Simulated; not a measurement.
Ionisation ladder of americium, from Am LXVII to Am LXXXVIII. Each ion is in the ground configuration listed by NIST, and IE = E(next ion) - E(this ion). Calculated with a radial shooting solver on a logarithmic mesh with Libxc functionals: non-relativistic Kohn-Sham, PBE, spin-polarised, spherical densities, point nucleus; open shells are filled with parallel spins first (spin-orbit coupling, left out, can overturn this in heavy ions); relativity is left out, which matters for an element this heavy.

| species | configuration | E (hartree) | IE, Delta-SCF (eV) | -e(HOMO) (eV) | HOMO | IE, NIST (eV) | kind | error (eV) |
|---|---|---|---|---|---|---|---|---|
| Am LXVII | [Ar] 3d10 4s1 | -23840.5580 | 4526.0 | 4490.7 | 4s up | 5050 | theory | -524.0 |
| Am LXVIII | [Ar] 3d10 | -23674.2298 | 8072.5 | 7986.6 | 3d | 8040 | theory | +32.5 |
| Am LXIX | [Ar] 3d9 | -23377.5698 | 8244.9 | 8158.6 | 3d down | 8210 | theory | +34.9 |
| Am LXX | [Ar] 3d8 | -23074.5758 | 8418.0 | 8331.3 | 3d down | 8390 | theory | +28.0 |
| Am LXXI | [Ar] 3d7 | -22765.2216 | 8591.5 | 8504.7 | 3d down | 8590 | theory | +1.5 |
| Am LXXII | [Ar] 3d6 | -22449.4883 | 8765.3 | 8678.4 | 3d down | 8770 | theory | -4.7 |
| Am LXXIII | [Ar] 3d5 | -22127.3681 | 8990.4 | 8900.6 | 3d up | 8950 | theory | +40.4 |
| Am LXXIV | [Ar] 3d4 | -21796.9787 | 9170.3 | 9080.2 | 3d up | 9380 | theory | -209.7 |
| Am LXXV | [Ar] 3d3 | -21459.9761 | 9350.9 | 9260.5 | 3d up | 9560 | theory | -209.1 |
| Am LXXVI | [Ar] 3d2 | -21116.3359 | 9532.0 | 9441.4 | 3d up | 9770 | theory | -238.0 |
| Am LXXVII | [Ar] 3d1 | -20766.0413 | 9713.2 | 9622.6 | 3d up | 9960 | theory | -246.8 |
| Am LXXVIII | [Ar] | -20409.0871 | 10205.5 | 10128.6 | 3p | 10490 | theory | -284.5 |
| Am LXXIX | [Ne] 3s2 3p5 | -20034.0406 | 10358.3 | 10282.2 | 3p down | 10650 | theory | -291.7 |
| Am LXXX | [Ne] 3s2 3p4 | -19653.3788 | 10508.5 | 10434.0 | 3p down | 10830 | theory | -321.5 |
| Am LXXXI | [Ne] 3s2 3p3 | -19267.1982 | 10707.2 | 10629.0 | 3p up | 11000 | theory | -292.8 |
| Am LXXXII | [Ne] 3s2 3p2 | -18873.7172 | 10862.5 | 10785.1 | 3p up | 12400 | theory | -1537.5 |
| Am LXXXIII | [Ne] 3s2 3p1 | -18474.5284 | 11015.1 | 10939.4 | 3p up | 12600 | theory | -1584.9 |
| Am LXXXIV | [Ne] 3s2 | -18069.7319 | 11331.1 | 11264.1 | 3s | 13000 | theory | -1668.9 |
| Am LXXXV | [Ne] 3s1 | -17653.3231 | 11491.1 | 11423.8 | 3s up | 13190 | theory | -1698.9 |
| Am LXXXVI | [Ne] | -17231.0347 | 26582 | 26378 | 2p | 27110 | theory | -527.8 |
| Am LXXXVII | [He] 2s2 2p5 | -16254.1581 | 26988 | 26786 | 2p down | 27550 | theory | -562.5 |
| Am LXXXVIII | [He] 2s2 2p4 | -15262.3841 | 27385 | 27188 | 2p down | 28040 | theory | -655.4 |

Reference values: NIST Atomic Spectra Database (exp. = measured, semi-emp. = semi-empirical, theory = theoretical value adopted there). The ionisation energy per charge of the ion left behind rises most, in proportion, at Am LXXXVI ([Ne]), from 135.19 to 309.09 eV. Relativity is left out here, which matters for elements this heavy. Open shells are spherical and high-spin; term and fine-structure splittings are not resolved.

Cost: 23 timed runs behind this needed 0.08 to 0.17 s of wall time each (median 0.1 s), on one thread (processor not recorded).
